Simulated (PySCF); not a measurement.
Orbital picture of AtC

ωB97X at R = 2.151 Å; At aug-cc-pVDZ-PP with ECP60, C aug-cc-pVDZ; scalar-relativistic core potentials (PySCF 2.14). State: ²Π (doublet), unpaired electrons π ↑. Only the outer orbitals are listed, counted within each symmetry, core potentials removing the inner ones.

```json
{"spin": "α", "orbital": "5σ", "occ.": "1", "ε (eV)": "-25.32", "on At (%)": "76", "main shells (%)": "76 At s, 17 C s"}
{"spin": "α", "orbital": "6σ", "occ.": "1", "ε (eV)": "-19.05", "on At (%)": "21", "main shells (%)": "80 C s, 15 At s"}
{"spin": "α", "orbital": "3π", "occ.": "1", "ε (eV)": "-11.51", "on At (%)": "49", "main shells (%)": "50 C p, 49 At p"}
{"spin": "α", "orbital": "7σ", "occ.": "1", "ε (eV)": "-11.04", "on At (%)": "42", "main shells (%)": "46 C p, 39 At p, 12 C s"}
{"spin": "α", "orbital": "3π", "occ.": "1", "ε (eV)": "-10.62", "on At (%)": "83", "main shells (%)": "83 At p, 15 C p"}
{"spin": "α", "orbital": "4π", "occ.": "1", "ε (eV)": "-8.66", "on At (%)": "52", "main shells (%)": "50 At p, 49 C p"}
{"spin": "α", "orbital": "4π", "occ.": "0", "ε (eV)": "-1.49", "on At (%)": "20", "main shells (%)": "81 C p, 16 At p"}
{"spin": "α", "orbital": "8σ", "occ.": "0", "ε (eV)": "0.57", "on At (%)": "90", "main shells (%)": "99 At p, 43 C p"}
{"spin": "β", "orbital": "5σ", "occ.": "1", "ε (eV)": "-25.14", "on At (%)": "83", "main shells (%)": "83 At s, 12 C s"}
{"spin": "β", "orbital": "6σ", "occ.": "1", "ε (eV)": "-17.65", "on At (%)": "21", "main shells (%)": "79 C s, 11 At p, 10 At s"}
{"spin": "β", "orbital": "3π", "occ.": "1", "ε (eV)": "-10.62", "on At (%)": "88", "main shells (%)": "88 At p, 11 C p"}
{"spin": "β", "orbital": "7σ", "occ.": "1", "ε (eV)": "-10.51", "on At (%)": "42", "main shells (%)": "40 At p, 40 C p, 17 C s"}
{"spin": "β", "orbital": "3π", "occ.": "1", "ε (eV)": "-10.30", "on At (%)": "91", "main shells (%)": "91 At p"}
{"spin": "β", "orbital": "4π", "occ.": "0", "ε (eV)": "-0.89", "on At (%)": "16", "main shells (%)": "85 C p, 10 At p"}
{"spin": "β", "orbital": "4π", "occ.": "0", "ε (eV)": "-0.01", "on At (%)": "13", "main shells (%)": "87 C p"}
{"spin": "β", "orbital": "8σ", "occ.": "0", "ε (eV)": "0.86", "on At (%)": "90", "main shells (%)": "104 At p, 46 C p"}
```

Problem. Which are the highest filled and the lowest empty level, where do they sit, and how wide is the gap?

Solution. Highest filled α 4π at -8.66 eV (in %: 50 At p, 49 C p); lowest empty α 4π at -1.49 eV (in %: 81 C p, 16 At p); the gap at ωB97X is 7.17 eV. Both belong to one degenerate shell, split only by its one-sided filling, so this is no excitation gap.

* bond order (Mayer): 1.32
* ⟨S²⟩: 0.763
* charge on At (Mulliken, basis-dependent): 0.53
* charge on At (Löwdin, basis-dependent): 0.54
* dipole moment (positive dipole means At(−)C(+)): -1.79 D

Shares are Mulliken populations and can fall outside 0 to 100 %.

These are scalar-relativistic numbers at best; spin–orbit coupling would shift them, the dissociation energy most. The state is the lowest determinant that a PBE0 search found; another state may lie lower at other levels.
